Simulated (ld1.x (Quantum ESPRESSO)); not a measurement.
**Building the RRKJ potential for gallium (Ga) (PBEsol, scalar-relativistic).**

ld1.x (Quantum ESPRESSO) 7.5 input, shortened:

```
&input
   title='Ga', zed=31., rel=1, dft='PBESOL', iswitch=3,
   config='[Ar] 3d10 4s2 4p1'
 /
 &inputp
   pseudotype=2, tm=.false., lloc=1,
   nlcc=.false.
 /
3
4S  1  0   2.00   0.00  1.35  1.35  0.0
3D  3  2  10.00   0.00  1.05  1.05  0.0
4P  2  1   1.00   0.00  1.75  1.75  0.0
 &test
   configts(1)='3d10 4s2 4p1'
 /
```

Question: Does this generation succeed?

Answer: No. ld1.x (Quantum ESPRESSO) 7.5 stopped with "compute_chi: n is too large": the Bessel-function wave could not be built (negative determinant in compute_phi), and the routine for χ then failed on it.

Timing: the run behind this lasted 0.11 s of wall time on one thread (processor not recorded).
